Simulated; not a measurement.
Reactions of trimethylantimony, C₃H₉Sb.

Computed with an electronic-structure code on PBE0-D4/def2-TZVP structures; ΔE is electronic, products minus reactants. CCSD(T)/CBS is the MP2 limit (def2-TZVPP, def2-QZVPP) plus CCSD(T) − MP2 in def2-TZVPP, frozen cores. This one scheme is used for every species. Functionals use def2-TZVPP. Open shells (•) are unrestricted, without spin–orbit coupling. def2 core potentials past Kr. For Ge, Sb outer-core shells are correlated without core-valence functions, which leaves a few kJ/mol of doubt a bond. Scalar relativity is left out up to krypton. One conformer a species, not always the lowest.

```csv
reaction,PBE-D4 (kJ/mol),r2SCAN-D4 (kJ/mol)
`[CH3][Sb]([CH3])[CH3]` + H₂S → `[CH3][Sb]([CH3])[SH]` + CH₄,-91,-92
`[CH3][Sb]([CH3])[CH3]` → `[CH2]` (triplet) + `[CH3][SbH][CH3]`,464,436
`[CH3][Sb]([CH3])[CH3]` + H₂O → `[CH3][Sb]([CH3])[OH]` + CH₄,-45,-51
`[CH3][Sb]([CH3])[CH3]` → `C[CH](C)[SbH2]`,49,52
`[CH3][Sb]([CH3])[CH3]` + `CNB[SiH3]` → `CN(C)B[SiH3]` + `[CH3][SbH][CH3]`,47,49
`[CH3][Sb]([CH3])[CH3]` + `[AlH2][SH]` → `C[S][AlH2]` + `[CH3][SbH][CH3]`,39,42
`[CH3][Sb]([CH3])[CH3]` + `[CH3][Al]([F])[SH]` → `C[S][Al]([CH3])[F]` + `[CH3][SbH][CH3]`,42,45
`[CH3][Sb]([CH3])[CH3]` + `[NH2][Ge]([F])([F])[F]` → `C[NH][Ge]([F])([F])[F]` + `[CH3][SbH][CH3]`,61,64
`[CH3][Sb]([CH3])[CH3]` → `[CH3]`• + `[CH3][Sb][CH3]`•,266,242
`[CH3][Sb]([CH3])[CH3]` + H₂ → `[CH3][SbH][CH3]` + CH₄,-43,-45
```

**Question.** Give the CCSD(T)/CBS values in the same order. (Estimate.)

**Answer.** The calculation gave: -85, 465, -40, 58, 54, 49, 52, 69, 275, -38 kJ/mol.

Largest T1 diagnostic: 0.014, for `CNB[SiH3]`.

Wall-clock times of runs on species here (2 to 15 atoms): PBE-D4/def2-TZVPP single point (20 runs), 0.1 to 4.1 s each; r2SCAN-D4/def2-TZVPP single point (20 runs), 0.2 to 7 s each; MP2/def2-QZVPP single point (13 runs), 9 to 46 s each; PBE0-D4/def2-TZVP vibrational analysis (17 runs), 0.15 s to 3.8 min each. They ran on 2 to 4 threads of various AMD EPYC, Arm Neoverse and Intel Xeon processors (where recorded). Some hosts were shared, and the program was a development build.
